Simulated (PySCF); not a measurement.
C$_{2}$H$_{2}$F$_{3}$ (SMILES [CH2]C(F)(F)F), doublet, at the geometry optimised at the base level. Base run: PBE/3-21G, frequencies (PySCF).

Here is a job for PySCF.
```python
from pyscf import gto, scf, dft
from pyscf.hessian import thermo

mol = gto.M(
    atom='''
C     1.440134   -0.389111   -0.098065
C     0.022187   -0.002816   -0.011142
F    -0.746661   -0.706202   -0.926188
F    -0.143769    1.353789   -0.246236
F    -0.516737   -0.262322    1.252910
H     1.691929   -1.423606   -0.320310
H     2.198649    0.307780    0.251178
''',
    basis='3-21g',
    charge=0,
    spin=1,
    verbose=3,
)

mf = dft.UKS(mol)
mf.xc = 'pbe'
mf.kernel()
hess = mf.Hessian().kernel()
freq = thermo.harmonic_analysis(mf.mol, hess)
print('frequencies / cm-1', freq['freq_wavenumber'].round(1))
th = thermo.thermo(mf, freq['freq_au'], 298.15, 101325)
thermo.dump_thermo(mf.mol, th)
```

Each row names what was changed in the base input (with any setting that the change needs).

```
change                                             lowest frequency (cm⁻¹, imaginary negative)  highest frequency (cm⁻¹)  ZPE (kcal/mol)  G - E (kcal/mol)  S (cal/mol/K)  symmetry number
-------------------------------------------------  -------------------------------------------  ------------------------  --------------  ----------------  -------------  ---------------
base                                                                                       157                      3265           23.07              4.96           73.8                1
temperature (K) = 1000                                                                     157                      3265           23.07            -59.28          105.5                1
temperature (K) = 600                                                                      157                      3265           23.07            -19.95           90.3                1
pressure (Pa) = 1000                                                                       157                      3265           23.07              2.22           82.9                1
geometry = the start, not optimised at this level                                         -410                      3433           23.56              5.75           71.7                1
grids.level = 1                                                                            161                      3265           23.30              5.25           73.3                1
geometry = optimised, then displaced by 0.05 Å                                              74                      3275           22.74              4.27           75.3                1
grids.level = 5                                                                            157                      3265           23.07              4.95           73.8                1
isotope = D at atom 6                                                                      130                      3210           21.28                 -              -                -
```

Harmonic values, unscaled, for an ideal gas; the base geometry was optimised at the base level, and rows that don't name a geometry use it.

Open shells are given as the SCF converged; they aren't shown to be the lowest states, and a large step between rows can be another state.
